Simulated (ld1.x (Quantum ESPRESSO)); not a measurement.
## germanium: excitation energies, all-electron against PAW

ld1.x (Quantum ESPRESSO) 7.5 input, shortened:

```
&input
   title='Ge', zed=32., rel=1, dft='PZ', iswitch=3,
   config='[Ar] 3d10 4s2 4p2'
 /
 &inputp
   pseudotype=3, lpaw=.true., tm=.true., lloc=-1, rcloc=1.65,
   nlcc=.false.,
   which_augfun='PSQ', rmatch_augfun_nc=.true.
 /
4
4S  1  0   2.00   0.00  1.50  1.75  0.0
4S  1  0   0.00  -0.30  1.50  1.75  0.0
4P  2  1   2.00   0.00  1.20  1.55  0.0
4P  2  1   0.00   0.70  1.20  1.55  0.0
 &test
   configts(1)='4s2 4p2'
 /
```

Energies are relative to the spin-unpolarised reference configuration 4s2 4p2; without spin polarisation the order of configurations can differ from experiment. Not all tests gave a result: test run stopped at test 4 of 9 (negative rho).

```json
{"valence configuration": "4s2 4p1", "charge": "+1", "ΔE all-electron (eV)": "7.636", "error AE − PS (meV)": "-27"}
{"valence configuration": "4s2 4p0", "charge": "+2", "ΔE all-electron (eV)": "23.352", "error AE − PS (meV)": "-24"}
{"valence configuration": "4s1 4p0", "charge": "+3", "ΔE all-electron (eV)": "58.570", "error AE − PS (meV)": "-238"}
```

Levels in the configuration 4s1 4p0:

```json
{"level": "4s", "all-electron (eV)": "-40.900", "pseudo (eV)": "-41.244"}
```

Run time: the calculation behind this took 1.2 s (wall time) on one thread (processor not recorded).
